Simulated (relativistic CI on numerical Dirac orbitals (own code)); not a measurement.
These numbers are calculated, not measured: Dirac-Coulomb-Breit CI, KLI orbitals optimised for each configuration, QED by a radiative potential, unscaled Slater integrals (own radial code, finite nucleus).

The strongest absorption lines from the ground level of an ion, among the configurations computed and to levels below about 2320 eV (vacuum wavelength in nm, gf): 0.69642 (0.7), 0.89404 (4.2), 0.89902 (1), 0.92212 (1.1), 2.1654 (4), 2.2830 (1.1), 2.3191 (2), 2.4086 (0.48).

Task: Which ion is it?
A. No⁶⁵⁺
B. Fl⁷⁹⁺
C. Fl⁷⁷⁺
D. Fl⁷⁵⁺

Result: C. Fl⁷⁷⁺ has 37 electrons and the ground level 4s2 4p6 4d 2D_3/2; the strongest line goes to 4s2 4p5 4d2 2D°_3/2. The pattern of lines fixes the number of electrons, and along that sequence the line energies rise steadily with the charge (about as its square where n changes within one kind of shell, about linearly where n is kept but much faster in heavy ions where fine structure, which grows about as Z⁴, sets the gap, and irregularly where shells cross), which fixes Z. Configurations outside the model, such as inner-shell arrays, can give stronger lines. At this charge energies of transitions that change n are usually good to better than 1 %, and those within a shell (Δn = 0) to a few per cent.

LS names give the leading component of a level, which can be under half, so a name can repeat, a term be missing and a line seem to break the LS rules.

Run time: the run behind this took 1.7 s of wall time on one thread of Intel Xeon Platinum 8375C (Ice Lake). The host was shared, so the time is rough.
